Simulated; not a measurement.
Values are calculated unless marked as measured or tabulated.
Kinetic energies: the exact non-interacting value of the Kohn-Sham orbitals and orbital-free approximations, as 100 (|E| - |E exact|)/|E exact|, negative where the magnitude is too small. Species: Mn2+ [Ar] 3d5; Zn2+ [Ar] 3d10; Sr2+ [Kr]; At2+ [Hg] 6p3. Level of theory: non-relativistic Kohn-Sham, r2SCAN, spin-polarised, spherical densities, point nucleus; meta-GGA in the generalised Kohn-Sham scheme (a radial shooting solver on a logarithmic mesh with Libxc functionals). Every spin shell is full or empty, so the densities are truly spherical. Functionals are evaluated on that one density, not self-consistently.

exact (hartree): Mn2+ 1149.26; Zn2+ 1777.21; Sr2+ 3131.15; At2+ 21265.7
Thomas-Fermi: Mn2+ -6.60; Zn2+ -6.33; Sr2+ -5.75; At2+ -4.51
TF + vW: Mn2+ +46.21; Zn2+ +43.08; Sr2+ +39.81; At2+ +30.19
TF + vW/5: Mn2+ +3.96; Zn2+ +3.55; Sr2+ +3.37; At2+ +2.43
LC94: Mn2+ +0.02; Zn2+ -0.09; Sr2+ +0.08; At2+ +0.04
revAPBEK: Mn2+ +0.39; Zn2+ +0.25; Sr2+ +0.36; At2+ +0.20
Perdew 92: Mn2+ -0.72; Zn2+ -0.83; Sr2+ -0.67; At2+ -0.65
Pearson: Mn2+ -1.31; Zn2+ -1.28; Sr2+ -1.01; At2+ -0.80
LKT: Mn2+ +25.55; Zn2+ +23.42; Sr2+ +21.38; At2+ +15.58
PG1: Mn2+ +20.40; Zn2+ +18.56; Sr2+ +16.88; At2+ +12.14
DePristo-Kress: Mn2+ -0.05; Zn2+ -0.17; Sr2+ -0.04; At2+ -0.18
Ernzerhof: Mn2+ -0.27; Zn2+ -0.45; Sr2+ -0.35; At2+ -0.45

Run times: 4 timed runs behind this took 0.24 to 0.42 s of wall time each, on one thread (processor not recorded).
